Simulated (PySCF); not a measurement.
Calculation: B3LYP-D3(BJ)/def2-TZVP // BP86-D3(BJ)/def2-SVP (PySCF 2.14.0). Gas-phase values, no solvent. One relaxed conformer stands for a flexible species; it need not be the lowest. B3LYP has the VWN-RPA correlation part, as in Gaussian. 

Reference species: [Ti(SH)4] (neutral, multiplicity 1).

```
Item                                                           Result
------------------------------------------------------------  -------
HOMO–LUMO gap                                                 4.43 eV
mean distance from the central atom to its bonded neighbours  2.277 Å
```

Changed species: [Ti(OCH3)(SH)3] (3 of 4 OCH3 replaced by SH; the reference has 4 of 4 OCH3 replaced by SH).

**Question.** Predict the effect on the HOMO–LUMO gap and mean distance from the central atom to its bonded neighbours.

**Answer.** the HOMO–LUMO gap falls by 0.03 eV, to 4.40 eV; the mean distance from the central atom to its bonded neighbours decreases by 0.116 Å, to 2.161 Å.
